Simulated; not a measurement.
All-electron atom: Ac V in [Hg] 6p5 (the NIST ground configuration).

All-electron calculation, scalar-relativistic Kohn-Sham, exchange-only LDA, spin-polarised, spherical densities, point nucleus; open shells are filled with parallel spins first (spin-orbit coupling, left out, can overturn this in heavy ions). Program: a radial shooting solver on a logarithmic mesh with Libxc functionals.

Energy parts (eV):
| part | energy |
|---|---|
| total | -698749.75 |
| kinetic | 811924.89 |
| electron-nucleus | -1758248.27 |
| Hartree | 259042.01 |
| exchange | -11468.38 |

Orbitals (lengths in bohr, moments of r in powers of bohr; <r^-3> diverges for s and p1/2):
orbital,occ.,eigenvalue (eV),<r^-3>,<r^4>
1s up,1,-107076.4,-,2.330e-07
1s down,1,-107076.3,-,2.330e-07
2s up,1,-19795.22,-,0.00003244
2s down,1,-19795.20,-,0.00003244
2p up,3,-16626.94,41300,0.00002867
2p down,3,-16626.90,41300,0.00002867
3s up,1,-4960.878,-,0.001150
3s down,1,-4960.851,-,0.001150
3p up,3,-4074.165,9887,0.001341
3p down,3,-4074.136,9887,0.001341
3d up,5,-3266.288,1131,0.001032
3d down,5,-3266.261,1131,0.001032
4s up,1,-1256.807,-,0.02376
4s down,1,-1256.766,-,0.02376
4p up,3,-966.8802,2552,0.03264
4p down,3,-966.8353,2553,0.03264
4d up,5,-662.3028,263.8,0.04169
4d down,5,-662.2539,263.8,0.04168
4f up,7,-334.3806,57.69,0.05189
4f down,7,-334.3296,57.70,0.05188
5s up,1,-296.2290,-,0.4557
5s down,1,-296.1174,-,0.4554
5p up,3,-208.4285,576.1,0.7579
5p down,3,-208.2992,576.4,0.7559
5d up,5,-113.4338,46.89,1.671
5d down,5,-113.2099,47.04,1.655
5f up,0,-31.7099,3.938,16.96
5f down,0,-31.0665,4.017,16.89
6s up,1,-73.3112,-,10.59
6s down,1,-72.5120,-,10.54
6p up,3,-51.6550,101.0,21.97
6p down,2,-50.7588,101.2,22.15
7s up,0,-27.7128,-,183.1
7s down,0,-27.2801,-,189.6

The highest occupied level is 6p down at -50.759 eV. Summed over all electrons, <r^2> = 46.72 bohr^2, which gives a Langevin (diamagnetic) susceptibility term of -37 x 10^-6 cm^3/mol. Spin moment in Bohr magnetons: 1.

Run time: the calculation behind this needed 0.36 s on one thread (processor not recorded).
